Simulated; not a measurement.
In(H)2(Cl)(HOMe) (CH6ClInO), SMILES CO.[Cl][InH2] (of its parts, which are bonded in the computed structure), neutral, multiplicity 1.

The structure is a stationary point at PBE0-D3(BJ)/def2-SVP. The def2 effective core potentials stand for the cores of In; spin–orbit coupling is left out.

Two levels are set side by side: PBE/def2-SVPD and PBE0/def2-SVPD. Energy differences of separate SCF runs at the same geometry; the states with an electron removed or added have multiplicity 2 and 2. Differences are taken from unrounded values.

```json
[
 {"quantity": "vertical ionisation energy (eV)", "PBE0": "10.03", "PBE": "9.62", "PBE minus PBE0": "-0.41"},
 {"quantity": "vertical singlet–triplet gap (eV)", "PBE0": "5.60", "PBE": "5.20", "PBE minus PBE0": "-0.40"}
]
```
